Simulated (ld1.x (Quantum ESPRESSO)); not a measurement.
# Es (Z = 99) PAW: all-electron and pseudo phase curves

- Element: Es (Z = 99)
- Generator: ld1.x (Quantum ESPRESSO) 7.5
- Type: PAW
- Functional: PBE
- Relativity: scalar-relativistic
- Frozen core: [Xe] 4f14 5d10
- Valence charge: 21
- Reference configuration: 5f11 6s2 6p6 6d0 7s0 7p0 (charge +2)
- Partial waves: 6s (bound): rcut 1.75, rcutus 2.25 bohr; 7s (bound, empty): rcut 1.75, rcutus 2.25 bohr; 6p (bound): rcut 2.05, rcutus 2.35 bohr; 7p (bound, empty): rcut 2.05, rcutus 2.35 bohr; 6d (bound, empty): rcut 2.35, rcutus 2.90 bohr; 6d channel at -0.6 Ry: rcut 2.35, rcutus 2.90 bohr; 5f (bound): rcut 1.45, rcutus 1.60 bohr; 5f channel at -0.35 Ry: rcut 1.45, rcutus 1.60 bohr
- Local potential: all-electron potential smoothed inside 1.40 bohr (lloc = -1)
- Core correction: Bessel-smoothed model core inside 1.25 bohr
- Augmentation charge: BESSEL, radius 1.40 bohr

The phase is arctan(r·u′/u) with u = r·R(r), unwrapped; energies in Ry, scanned from -7 to 5 Ry. A pole is an energy at which the radial function vanishes at the test radius. The pseudo phase is shifted by a multiple of π to meet the all-electron one at the reference energy, and phase errors are pseudo minus all-electron; the curves can meet again beyond the range given. Levels narrower than the energy grid can be missing from the lists of poles.

Question: For each channel, where are the poles, and over which energies does the pseudopotential scatter like the atom?

Answer:

| channel | radius (bohr) | reference energy (Ry) | poles, all-electron | poles, pseudo | unbroken range about the reference energy with phases within 0.05 rad | phase error 1 Ry above the reference energy (rad) |
| --- | --- | --- | --- | --- | --- | --- |
| s | 3.15 | -1.14 | -5.33, 0.53 | -5.33, 0.55 | below 2.8 | +0.001 |
| p | 3.15 | -0.73 | -2.77, 2.25 | -2.77, 0.90, 3.58 | below -0.1 | -0.083 |
| d | 3.15 | -0.96 | -0.30, 4.76 | -0.30, 3.33 | below 1.3 | -0.000 |
| f | 3.15 | -1.40 | -1.36, 2.44 | -1.36, 2.44 | the whole range | +0.000 |

Note: ghost state, extra bound levels that the all-electron valence spectrum of the same l lacks: s at -103.5 eV (p not tested). A true bound ghost makes a file unfit for plane-wave use. Its overlap operator is not positive definite in a basis up to 400 Ry (lowest eigenvalue p -0.06), so the file is unfit for use: the generalised eigenproblem breaks down once the basis is large enough, and its test numbers describe a broken file.

Phases in the f channel:

```
E (Ry)  all-electron  pseudo
 -7.00         1.448   1.448
 -6.74         1.446   1.446
 -6.48         1.443   1.443
 -6.22         1.440   1.440
 -5.96         1.437   1.437
 -5.70         1.434   1.434
 -5.44         1.431   1.431
 -5.18         1.427   1.427
 -4.92         1.423   1.423
 -4.66         1.418   1.418
 -4.40         1.414   1.414
 -4.14         1.408   1.408
 -3.88         1.402   1.402
 -3.62         1.396   1.396
 -3.36         1.388   1.388
 -3.10         1.380   1.380
 -2.84         1.370   1.370
 -2.58         1.358   1.358
 -2.32         1.343   1.343
 -2.06         1.323   1.323
 -1.80         1.291   1.291
 -1.54         1.181   1.181
 -1.28        -1.741  -1.741
 -1.02        -1.843  -1.842
 -0.76        -1.899  -1.899
 -0.50        -1.965  -1.965
 -0.24        -2.060  -2.060
  0.02        -2.224  -2.224
  0.28        -2.552  -2.552
  0.54        -3.216  -3.216
  0.80        -3.915  -3.915
  1.06        -4.273  -4.273
  1.32        -4.448  -4.448
  1.58        -4.549  -4.549
  1.84        -4.615  -4.615
  2.10        -4.663  -4.663
  2.36        -4.702  -4.702
  2.62        -4.735  -4.735
  2.88        -4.766  -4.766
  3.14        -4.798  -4.797
  3.40        -4.831  -4.831
  3.66        -4.871  -4.870
  3.92        -4.923  -4.921
  4.18        -4.997  -4.995
  4.44        -5.123  -5.118
  4.70        -5.387  -5.372
  4.96        -6.057  -6.012
```

The calculation behind this took 3.6 s of wall time on one thread (processor not recorded).
